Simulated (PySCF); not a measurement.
## Ra(NO2)2 at several levels of theory

Computed with PySCF 2.14.0 (density fitting, no spin-orbit coupling) at the geometry relaxed with BP86:

```xyz
7
Ra(NO2)2 (singlet)
Ra    0.0000    0.0000    0.0000
O     0.7621    0.7621    2.5191
O    -0.7621   -0.7621    2.5191
N     0.0000    0.0000    3.2059
O     0.7621   -0.7621   -2.5191
O    -0.7621    0.7621   -2.5191
N     0.0000    0.0000   -3.2059
```

| level | basis | state | HOMO (eV) | gap (eV) | charge on Ra1 (e) | dipole about the centre of mass (D) | largest force component (eV/Å) |
| --- | --- | --- | --- | --- | --- | --- | --- |
| BP86 | Ra CRENBL with ECP78, O def2-SVP, N def2-SVP | singlet | -4.90 | 2.42 | 1.14 | 0.00 | 0.01 |
| TPSSh | the same | singlet | -5.56 | 3.53 | 1.23 | 0.00 | 0.60 |
| HF | the same | singlet | -10.74 | 10.72 | 1.52 | 0.00 | 3.79 |
| BLYP | the same | singlet | -4.69 | 2.23 | 1.08 | 0.00 | 0.35 |
| BP86 | Ra CRENBL with ECP78, O def2-TZVP, N def2-TZVP | singlet | -5.17 | 2.47 | 1.42 | 0.00 | 0.14 |
| BP86 | Ra cc-pVDZ-X2C, O x2c-SVPall, N x2c-SVPall | singlet | -4.97 | 2.38 | 1.05 | 0.00 | 0.10 |

Charges are Mulliken's, which hang on the basis. The relaxation used the grid (50, 194), these runs (75, 302) or, all-electron (x2c bases, spin-free X2C Hamiltonian), (99, 590).

**Question.** What does M06-L with Ra CRENBL with ECP78, O def2-SVP, N def2-SVP give here?

**Answer.** state singlet, HOMO (eV) -5.05, gap (eV) 2.80, charge on Ra1 (e) 1.33, dipole about the centre of mass (D) 0.00, largest force component (eV/Å) 0.77. Time: 7.7 s on 2 threads of Arm Neoverse V2, with other jobs on the host, from an already converged density.

In the first row's basis the gap widens with exact exchange: 2.2 to 2.8 eV for BLYP, BP86, M06-L (none); 3.5 eV for TPSSh (a fixed share); 10.7 eV for Hartree–Fock (rising or full at long range).

A frequency check found unstable modes (2, the lowest at -30 cm⁻¹), so the relaxed geometry is a saddle point, or these are noise.
